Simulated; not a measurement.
Basis sets compared for InMe2(NH2) (C₂H₈InN). Total charge 0; singlet. Geometry PBE0-D4/def2-SVP. The program on 2 threads of Arm Neoverse V2 on a shared host; times are rough, and most runs start from earlier orbitals.

```xyz
12

C    -0.879    0.680   -1.813
C     1.089    0.936    1.568
In   -0.011   -0.084    0.013
N    -0.269   -2.073    0.313
H    -1.500   -0.088   -2.296
H    -0.082    0.978   -2.511
H    -1.499    1.565   -1.608
H     1.541    0.211    2.260
H     0.412    1.591    2.137
H     1.884    1.562    1.136
H    -0.771   -2.691   -0.314
H     0.084   -2.586    1.113
```

In the def2 sets In takes a core potential; there is no spin–orbit coupling.

Binding counts from free atoms (C triplet, In doublet, N quartet, H doublet) in the same basis, without a counterpoise term.

```
           level  functions  energy (Eh)  HOMO (eV)  LUMO (eV)  binding per atom (eV)  wall time
 PBE-D4/def2-SVP        108    -325.6160      -5.01      -0.89                   3.51      1.5 s
PBE0-D4/def2-SVP        108    -325.6388      -6.34      -0.18                   3.46        2 s
```

**Question.** Estimate the rows for PBE-D4/def2-TZVP (with forces), PBE0-D4/def2-TZVP.

**Answer.** 
```csv
level,functions,energy (Eh),HOMO (eV),LUMO (eV),binding per atom (eV),wall time
PBE-D4/def2-TZVP (with forces),191,-325.7891,-5.24,-1.05,3.52,3.4 s
PBE0-D4/def2-TZVP,191,-325.8060,-6.54,-0.35,3.47,4.1 s
```
